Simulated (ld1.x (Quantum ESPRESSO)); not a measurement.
**Pr (Z = 59) PAW: all-electron and pseudo phase curves**

```json
{"Element": "Pr (Z = 59)", "Generator": "ld1.x (Quantum ESPRESSO) 7.5", "Type": "PAW", "Functional": "PBE", "Relativity": "scalar-relativistic", "Frozen core": "[Kr] 4d10", "Valence charge": "13", "Reference configuration": "4f3 5s2 5p6 5d0 6s2 6p0", "Partial waves": "5s (bound): rcut 2.20, rcutus 2.75 bohr; 6s (bound): rcut 2.20, rcutus 2.75 bohr; 5p (bound): rcut 2.35, rcutus 2.95 bohr; 6p (bound, empty): rcut 2.35, rcutus 2.95 bohr; 5d (bound, empty): rcut 2.90, rcutus 3.65 bohr; 5d channel at 0.6 Ry: rcut 2.90, rcutus 3.65 bohr; 4f (bound): rcut 1.40, rcutus 1.90 bohr; 4f channel at 1.45 Ry: rcut 1.40, rcutus 1.90 bohr", "Local potential": "all-electron potential smoothed inside 1.45 bohr (lloc = -2)", "Core correction": "Bessel-smoothed model core inside 1.20 bohr", "Augmentation charge": "BESSEL, radius 1.45 bohr"}
```

The phase is arctan(r·u′/u) with u = r·R(r), unwrapped; energies in Ry, scanned from -5 to 5 Ry. A pole is an energy at which the radial function vanishes at the test radius. The pseudo phase is shifted by a multiple of π to meet the all-electron one at the reference energy, and phase errors are pseudo minus all-electron; the curves can meet again beyond the range given. Levels narrower than the energy grid can be missing from the lists of poles. n/a: not evaluated, since a narrow level or a reset projector energy made the automatic matching unsafe.

```json
{"channel": "s", "radius (bohr)": "3.97", "reference energy (Ry)": "-0.25", "poles, all-electron": "0.78, 4.87", "poles, pseudo": "0.78, 1.93", "unbroken range about the reference energy with phases within 0.05 rad": "n/a", "phase error 1 Ry above the reference energy (rad)": "n/a"}
{"channel": "p", "radius (bohr)": "3.97", "reference energy (Ry)": "-0.09", "poles, all-electron": "-1.55, 1.52", "poles, pseudo": "-1.55, 1.42", "unbroken range about the reference energy with phases within 0.05 rad": "below 2.1", "phase error 1 Ry above the reference energy (rad)": "-0.011"}
{"channel": "d", "radius (bohr)": "3.97", "reference energy (Ry)": "-0.15", "poles, all-electron": "0.14, 2.93", "poles, pseudo": "-1.95, 0.14, 1.97", "unbroken range about the reference energy with phases within 0.05 rad": "-1.6 to 1.0", "phase error 1 Ry above the reference energy (rad)": "-0.011"}
{"channel": "f", "radius (bohr)": "3.97", "reference energy (Ry)": "-0.09", "poles, all-electron": "-0.07, 1.91", "poles, pseudo": "-0.07, 1.92", "unbroken range about the reference energy with phases within 0.05 rad": "below 3.1", "phase error 1 Ry above the reference energy (rad)": "+0.001"}
```

The ghost test of this file was not conclusive. Its overlap operator is not positive definite in a basis up to 400 Ry (lowest eigenvalue p -0.16, d -0.91), so the file is unfit for use: the generalised eigenproblem breaks down once the basis is large enough, and its test numbers describe a broken file.

Phases in the d channel:

```tsv
E (Ry)	all-electron	pseudo
-5.00	1.457	4.601
-4.48	1.450	4.595
-3.96	1.442	4.589
-3.44	1.433	4.582
-2.92	1.420	4.575
-2.40	1.404	4.579
-1.88	1.380	1.159
-1.36	1.341	1.309
-0.84	1.257	1.238
-0.32	0.692	0.676
0.20	-1.613	-1.616
0.72	-1.880	-1.882
1.24	-2.814	-3.415
1.76	-4.378	-4.625
2.28	-4.607	-4.798
2.80	-4.696	-4.944
3.32	-4.758	-5.260
3.84	-4.826	-6.598
4.36	-4.954	-7.433
4.88	-5.674	-7.627
```

Run time: the calculation behind this needed 2.2 s of wall time on one thread (processor not recorded).
